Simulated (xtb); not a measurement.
xtb input:

```bash
xtb mol.xyz --gfnff --opt tight --chrg 0 --uhf 1
```
mol.xyz:
```
5

Al     0.07951754    -0.50892024    -0.01259072
O      1.09530182     0.46530510    -0.97250662
H      1.06115209     1.42158845    -1.04595819
O     -1.17764818     0.06171992     0.98554525
H     -1.43610916     0.97817455     1.10532848
```

Predict the final energy.

-0.57214 Eh (GFN-FF). This is the force-field energy of a nearly linear H–O–Al–O–H chain: GFN-FF, which does not treat the unpaired electron explicitly, straightens the bent Al(OH)2 radical during the optimisation.
